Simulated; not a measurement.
**Nudged elastic band run: C$_{2}$H$_{7}$NSiZn**

Input file:

```yaml
crystal:
  periodic: [false, false, false]
  atoms:
    - { symbol: C, position_ang: [-0.856334, 0.798291, 1.044303] }
    - { symbol: C, position_ang: [-0.134809, -0.156582, 0.420292] }
    - { symbol: "N", position_ang: [0.721815, -1.030852, 1.057661] }
    - { symbol: Si, position_ang: [-0.387495, -0.438427, -1.427808] }
    - { symbol: Zn, position_ang: [1.921596, 2.11922, -0.45332] }
    - { symbol: H, position_ang: [-1.563908, 1.418736, 0.492179] }
    - { symbol: H, position_ang: [-0.775319, 0.972923, 2.123642] }
    - { symbol: H, position_ang: [1.513644, -1.368641, 0.52437] }
    - { symbol: H, position_ang: [0.95903, -0.817392, 2.020779] }
    - { symbol: H, position_ang: [0.943372, -0.691455, -2.067148] }
    - { symbol: H, position_ang: [-1.251288, -1.634348, -1.67078] }
    - { symbol: H, position_ang: [-1.013305, 0.773426, -2.030169] }
basis:
  gaussian: { orbitals: def2-SVP }
hamiltonian:
  xc: pbe0
  dispersion: d4
neb:
  order_check: false
  images: 5
  f_tol: 0.05
  max_iterations: 60
  final_atoms:
    - { symbol: C, position_ang: [-0.34186805, 0.4405644, 1.3726109] }
    - { symbol: C, position_ang: [0.25997142, -0.59372518, 0.46639837] }
    - { symbol: "N", position_ang: [1.08127625, -1.44108118, 0.95071385] }
    - { symbol: Si, position_ang: [-0.24325873, -0.54163134, -1.37699685] }
    - { symbol: Zn, position_ang: [0.51940977, 3.60456108, -0.80421555] }
    - { symbol: H, position_ang: [-0.11317366, 1.45627932, 1.00346966] }
    - { symbol: H, position_ang: [-1.44130772, 0.35334504, 1.39241499] }
    - { symbol: H, position_ang: [1.41636816, -2.08531939, 0.22576516] }
    - { symbol: H, position_ang: [0.05451673, 0.32244355, 2.39137478] }
    - { symbol: H, position_ang: [0.43830076, -1.66896535, -2.08331753] }
    - { symbol: H, position_ang: [-1.72603708, -0.66657277, -1.52610582] }
    - { symbol: H, position_ang: [0.17280114, 0.76500083, -1.97811096] }
  initial_path:
    images:
      - { positions_ang: [[-0.856334, 0.798291, 1.044303], [-0.134809, -0.156582, 0.420292], [0.721815, -1.030852, 1.057661], [-0.387495, -0.438427, -1.427808], [1.921596, 2.11922, -0.45332], [-1.563908, 1.418736, 0.492179], [-0.775319, 0.972923, 2.123642], [1.513644, -1.368641, 0.52437], [0.95903, -0.817392, 2.020779], [0.943372, -0.691455, -2.067148], [-1.251288, -1.634348, -1.67078], [-1.013305, 0.773426, -2.030169]] }
      - { positions_ang: [[-0.73030457, 0.74262216, 1.10082639], [-0.06663617, -0.20908342, 0.45803555], [0.71626417, -1.14261773, 1.11265415], [-0.23641423, -0.40404582, -1.39038879], [1.2480088, 2.10810738, -0.83537092], [-1.39511983, 1.438061, 0.5542286], [-0.67821013, 0.88256806, 2.17846597], [1.41925921, -1.6196049, 0.58475926], [0.73669804, -0.63112012, 1.98555171], [1.04939351, -0.75359068, -1.98527036], [-1.20903335, -1.49843576, -1.68366619], [-0.77690644, 1.03203883, -2.04582437]] }
      - { positions_ang: [[-0.60427515, 0.68695332, 1.15734978], [0.00153665, -0.26158485, 0.49577911], [0.71071335, -1.25438345, 1.16764729], [-0.08533345, -0.36966464, -1.35296958], [0.57442161, 2.09699475, -1.21742184], [-1.22633167, 1.457386, 0.6162782], [-0.58110125, 0.79221312, 2.23328994], [1.32487441, -1.87056879, 0.64514852], [0.51436607, -0.44484823, 1.95032442], [1.15541503, -0.81572637, -1.90339272], [-1.16677871, -1.36252352, -1.69655238], [-0.54050789, 1.29065167, -2.06147974]] }
      - { positions_ang: [[-0.47824572, 0.63128448, 1.21387316], [0.06970948, -0.31408627, 0.53352266], [0.70516252, -1.36614918, 1.22264044], [0.06574732, -0.33528346, -1.31555037], [-0.09916559, 2.08588213, -1.59947275], [-1.0575435, 1.476711, 0.67832781], [-0.48399238, 0.70185818, 2.28811391], [1.23048962, -2.12153269, 0.70553777], [0.29203411, -0.25857635, 1.91509714], [1.26143654, -0.87786205, -1.82151509], [-1.12452406, -1.22661128, -1.70943858], [-0.30410933, 1.5492645, -2.0771351]] }
      - { positions_ang: [[-0.4327865, 0.56771112, 1.26678574], [0.13313013, -0.40729924, 0.5111479], [0.83053376, -1.39112651, 1.13199824], [-0.0372547, -0.40406609, -1.33603253], [0.1070262, 2.59210844, -1.33438702], [-0.74275355, 1.46990044, 0.78670843], [-0.80309749, 0.58568713, 1.98954761], [1.29244913, -2.10946159, 0.54561357], [0.21286165, -0.06490305, 2.07385635], [0.98705795, -1.14156315, -1.90878257], [-1.3250284, -1.03993178, -1.64832766], [-0.14513918, 1.28784328, -2.04412705]] }
      - { positions_ang: [[-0.38732727, 0.50413776, 1.31969832], [0.19655077, -0.50051221, 0.48877313], [0.955905, -1.41610384, 1.04135604], [-0.14025671, -0.47284871, -1.35651469], [0.31321799, 3.09833476, -1.06930129], [-0.42796361, 1.46308988, 0.89508904], [-1.1222026, 0.46951608, 1.6909813], [1.35440865, -2.09739049, 0.38568936], [0.13368919, 0.12877025, 2.23261557], [0.71267935, -1.40526425, -1.99605005], [-1.52553274, -0.85325227, -1.58721674], [0.01383098, 1.02642206, -2.01111901]] }
      - { positions_ang: [[-0.34186805, 0.4405644, 1.3726109], [0.25997142, -0.59372518, 0.46639837], [1.08127625, -1.44108118, 0.95071385], [-0.24325873, -0.54163134, -1.37699685], [0.51940977, 3.60456108, -0.80421555], [-0.11317366, 1.45627932, 1.00346966], [-1.44130772, 0.35334504, 1.39241499], [1.41636816, -2.08531939, 0.22576516], [0.05451673, 0.32244355, 2.39137478], [0.43830076, -1.66896535, -2.08331753], [-1.72603708, -0.66657277, -1.52610582], [0.17280114, 0.76500083, -1.97811096]] }
```

Launched with:

```bash
$ dft run input.yaml --threads 2 --pin off --max-ram 3072MiB --backend cpu --events-out ev --progress --plain --runs-dir out
```

Output, in part (warnings, iteration lines, the closing report on the highest movable image, with atoms numbered from 0):

```
NEB end point (image 0): max|allowed force component| = 9.003e-3 eV/Å (the criterion of neb.relax_end_points is 1.000e-2)
NEB end point (image 6): max|allowed force component| = 1.493e-2 eV/Å (the criterion of neb.relax_end_points is 1.000e-2)
NEB iter   1: max|band force component| = 6.350e1 eV/Å  barrier→ = 25.7095 eV  barrier← = 25.6220 eV  Δτ_max = 0.2000 Å  (219 SCF iters)
NEB iter   2: max|band force component| = 2.105e1 eV/Å  barrier→ = 10.7551 eV  barrier← = 10.6675 eV  Δτ_max = 0.2000 Å  (173 SCF iters)
NEB iter   3: max|band force component| = 1.459e1 eV/Å  barrier→ = 6.5053 eV  barrier← = 6.4178 eV  Δτ_max = 0.1973 Å  (171 SCF iters)
NEB iter   4: max|band force component| = 8.339e0 eV/Å  barrier→ = 4.2714 eV  barrier← = 4.1839 eV  Δτ_max = 0.1963 Å  (162 SCF iters)
NEB iter   5: max|band force component| = 5.826e0 eV/Å  barrier→ = 2.8177 eV  barrier← = 2.7302 eV  Δτ_max = 0.1987 Å  (162 SCF iters)
NEB iter   6: max|band force component| = 3.147e0 eV/Å  barrier→ = 2.0309 eV  barrier← = 1.9434 eV  Δτ_max = 0.1972 Å  (168 SCF iters)
NEB iter   7: max|band force component| = 2.468e0 eV/Å  barrier→ = 2.1157 eV  barrier← = 2.0282 eV  Δτ_max = 0.1932 Å  (161 SCF iters)
NEB iter   8: max|band force component| = 4.377e0 eV/Å  barrier→ = 1.8311 eV  barrier← = 1.7436 eV  Δτ_max = 0.1004 Å  (163 SCF iters)
NEB iter   9: max|band force component| = 1.704e0 eV/Å  barrier→ = 1.4498 eV  barrier← = 1.3623 eV  Δτ_max = 0.1888 Å  (164 SCF iters)
NEB iter  10: max|band force component| = 1.026e0 eV/Å  barrier→ = 1.1323 eV  barrier← = 1.0448 eV  Δτ_max = 0.1958 Å  (157 SCF iters)
NEB iter  11: max|band force component| = 5.018e-1 eV/Å  barrier→ = 0.9825 eV  barrier← = 0.8950 eV  Δτ_max = 0.2000 Å  (157 SCF iters)
NEB iter  12: max|band force component| = 5.606e-1 eV/Å  barrier→ = 0.7857 eV  barrier← = 0.6982 eV  Δτ_max = 0.0998 Å  (154 SCF iters)
NEB iter  13: max|band force component| = 5.013e-1 eV/Å  barrier→ = 0.6654 eV  barrier← = 0.5779 eV  Δτ_max = 0.0998 Å  (152 SCF iters)
NEB iter  14: max|band force component| = 1.632e0 eV/Å  barrier→ = 0.6103 eV  barrier← = 0.5228 eV  CI = image 4  Δτ_max = 0.2000 Å  (153 SCF iters)
NEB iter  15: max|band force component| = 1.627e0 eV/Å  barrier→ = 0.7634 eV  barrier← = 0.6758 eV  CI = image 4  Δτ_max = 0.1991 Å  (157 SCF iters)
NEB iter  16: max|band force component| = 1.470e0 eV/Å  barrier→ = 0.9259 eV  barrier← = 0.8384 eV  CI = image 4  Δτ_max = 0.1998 Å  (160 SCF iters)
NEB iter  17: max|band force component| = 1.622e0 eV/Å  barrier→ = 1.0881 eV  barrier← = 1.0006 eV  CI = image 4  Δτ_max = 0.2000 Å  (156 SCF iters)
NEB iter  18: max|band force component| = 1.858e0 eV/Å  barrier→ = 1.2790 eV  barrier← = 1.1915 eV  CI = image 4  Δτ_max = 0.1995 Å  (161 SCF iters)
NEB iter  19: max|band force component| = 1.908e0 eV/Å  barrier→ = 1.3566 eV  barrier← = 1.2691 eV  CI = image 4  Δτ_max = 0.1993 Å  (159 SCF iters)
NEB iter  20: max|band force component| = 1.978e0 eV/Å  barrier→ = 1.4459 eV  barrier← = 1.3584 eV  CI = image 4  Δτ_max = 0.1989 Å  (163 SCF iters)
NEB iter  21: max|band force component| = 2.252e0 eV/Å  barrier→ = 1.5856 eV  barrier← = 1.4981 eV  CI = image 4  Δτ_max = 0.1985 Å  (158 SCF iters)
NEB iter  22: max|band force component| = 2.616e0 eV/Å  barrier→ = 1.9217 eV  barrier← = 1.8342 eV  CI = image 4  Δτ_max = 0.1985 Å  (157 SCF iters)
NEB iter  23: max|band force component| = 2.718e0 eV/Å  barrier→ = 2.1904 eV  barrier← = 2.1029 eV  CI = image 4  Δτ_max = 0.1980 Å  (155 SCF iters)
NEB iter  24: max|band force component| = 1.780e0 eV/Å  barrier→ = 2.8504 eV  barrier← = 2.7629 eV  CI = image 4  Δτ_max = 0.1980 Å  (155 SCF iters)
NEB iter  25: max|band force component| = 1.165e0 eV/Å  barrier→ = 2.9661 eV  barrier← = 2.8786 eV  CI = image 4  Δτ_max = 0.1602 Å  (166 SCF iters)
NEB iter  26: max|band force component| = 4.720e-1 eV/Å  barrier→ = 2.8291 eV  barrier← = 2.7416 eV  CI = image 4  Δτ_max = 0.0883 Å  (165 SCF iters)
NEB iter  27: max|band force component| = 3.139e-1 eV/Å  barrier→ = 2.7999 eV  barrier← = 2.7124 eV  CI = image 4  Δτ_max = 0.0940 Å  (159 SCF iters)
NEB iter  28: max|band force component| = 2.338e-1 eV/Å  barrier→ = 2.7939 eV  barrier← = 2.7064 eV  CI = image 4  Δτ_max = 0.0817 Å  (159 SCF iters)
NEB iter  29: max|band force component| = 2.985e-1 eV/Å  barrier→ = 2.7940 eV  barrier← = 2.7064 eV  CI = image 4  Δτ_max = 0.0409 Å  (163 SCF iters)
NEB iter  30: max|band force component| = 1.874e-1 eV/Å  barrier→ = 2.7876 eV  barrier← = 2.7001 eV  CI = image 4  Δτ_max = 0.0559 Å  (146 SCF iters)
NEB iter  31: max|band force component| = 4.706e-2 eV/Å  barrier→ = 2.7853 eV  barrier← = 2.6978 eV  CI = image 4  Δτ_max = 0.0000 Å  (302 SCF iters)
Total energy: -59945.40961458 eV, -2202.9531708779 hartree
Atom 0 at     0.334172     0.431674     1.703829 Å, force    -0.046969    -0.034887    -0.035863 eV/Å
Atom 1 at     0.157582    -0.479198     0.603645 Å, force     0.025915     0.021065     0.036369 eV/Å
Atom 2 at    -0.108271    -1.646077     1.151930 Å, force     0.003767     0.038361    -0.008130 eV/Å
Atom 3 at     0.274627    -0.094201    -1.247881 Å, force    -0.019389     0.006594     0.011281 eV/Å
Atom 4 at    -1.392699     3.007452    -3.627252 Å, force    -0.001261    -0.000649     0.000704 eV/Å
Atom 5 at     1.024754     1.282728     1.644677 Å, force     0.011879    -0.010463    -0.013733 eV/Å
Atom 6 at    -0.640607     0.708074     2.132971 Å, force     0.016997     0.017974     0.012837 eV/Å
Atom 7 at    -0.638127    -2.360273     0.635955 Å, force    -0.004391    -0.011572    -0.009814 eV/Å
Atom 8 at     0.121467    -0.986183     2.234246 Å, force    -0.002284    -0.018529     0.014444 eV/Å
Atom 9 at     1.621420     0.496304    -1.500076 Å, force    -0.000192     0.000243    -0.001643 eV/Å
Atom 10 at     0.093224    -1.323155    -2.079458 Å, force     0.015358    -0.000754    -0.000837 eV/Å
Atom 11 at    -0.770541     0.907754    -1.618586 Å, force     0.000572    -0.007384    -0.005613 eV/Å
Dipole moment:    -0.214972    -0.140662    -0.278785 e Å
```

It converged. A structure lower than the last end lies on the path between it and the top, so the climb from that side starts below the end, which may itself be a saddle point or a shallow side well. Neighbouring images differ by up to 2.7 eV, so the band resolves the path poorly. A vibrational analysis at the climbing image gives one clearly imaginary mode, 1969i cm⁻¹, and a faint second one (24i cm⁻¹) that may be numerical noise or a soft torsion: probably a first-order saddle point. The orbitals stay closed-shell, which can raise the energy where a bond breaks towards radicals; this wasn't checked here.

Final band (atoms are numbered from 1 in the order of the input):

| image | path coordinate (Å) | energy (kJ/mol) | N3–H9 (Å) | C1–H9 (Å) |
| --- | --- | --- | --- | --- |
| 0 | 0.00 | 0.0 | 1.01 | 2.62 |
| 1 | 2.33 | 6.8 | 1.01 | 2.62 |
| 2 | 4.66 | 7.4 | 1.01 | 2.62 |
| 3 | 6.99 | 14.2 | 1.01 | 2.63 |
| 4 | 9.32 | 268.7 | 1.29 | 1.53 |
| 5 | 13.22 | 8.0 | 2.49 | 1.10 |
| 6 | 17.11 | 8.4 | 2.50 | 1.10 |

The run took 9.9 min on 2 threads of AMD EPYC 7B13 (Zen 3), with other jobs on the host, peak memory 0.35 GiB.
